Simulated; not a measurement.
Reactions of `O[SiH2]C(O)O`.

Program: an electronic-structure code. Geometries: PBE0-D4/def2-TZVP. ΔE: electronic, gas phase. CCSD(T)/CBS is the MP2 limit (def2-TZVPP, def2-QZVPP) plus CCSD(T) − MP2 in def2-TZVPP, frozen cores. This one scheme is used for every species. DFT in def2-TZVPP. For Ge, Se outer-core shells are correlated without core-valence functions, which leaves a few kJ/mol of doubt a bond. Scalar relativity is left out up to krypton. One conformer a species, not always the lowest.

| reaction | r2SCAN-D4 (eV) | CCSD(T)/CBS(def2) (eV) |
| --- | --- | --- |
| `O[SiH2]C(O)O` + `FC#C[SiH3]` → `O[SiH2]C#C[SiH3]` + `OC(O)F` | -1.75 | -1.80 |
| `O[SiH2]C(O)O` + `F[CH2][AlH2]` → `O[SiH2][AlH2]` + `OC(O)CF` | -0.24 | -0.23 |
| `O[SiH2]C(O)O` + `OC[SiH2]F` → `O[SiH2][SiH2]F` + `OCC(O)O` | -0.20 | -0.19 |
| `O[SiH2]C(O)O` + H₂Se → `O[SiH2][SeH]` + `OCO` | -0.93 | -0.94 |
| `O[SiH2]C(O)O` + `[NH2][GeH2][OH]` → `O[SiH2][NH][GeH2][OH]` + `OCO` | -1.10 | -1.14 |
| `O[SiH2]C(O)O` + `O[SiH](Cl)Cl` → `O[SiH2]O[SiH](Cl)Cl` + `OCO` | -1.52 | -1.57 |
| `O[SiH2]C(O)O` + CH₃SH → `CS[SiH2]O` + `OCO` | -0.96 | -0.95 |
| `O[SiH2]C(O)O` + `C=C[SiH](O)O` → `C=C[SiH](O)O[SiH2]O` + `OCO` | -1.54 | -1.57 |
| `O[SiH2]C(O)O` + `[OH][GeH3]` → `O[SiH2][GeH3]` + `OC(O)O` | 0.09 | 0.17 |
| `O[SiH2]C(O)O` + `[SiH3]P` → `O[SiH2]P[SiH3]` + `OCO` | -0.56 | -0.54 |

Largest T1 diagnostic: 0.013, for `FC#C[SiH3]`.

Wall times of runs on species here (3 to 15 atoms): PBE0-D4/def2-TZVPP single point (26 runs), 0.35 to 8.5 s each on 2 to 4 threads, plus one NVIDIA H100 GPU for 3 of the runs; PBE0-D4/def2-TZVP vibrational analysis (16 runs), 4.5 s to 3.3 min each on 2 to 4 threads. They ran on various AMD EPYC, Arm Neoverse and Intel Xeon processors (where recorded). Some hosts and some GPUs were shared with other jobs. The program was a development build.
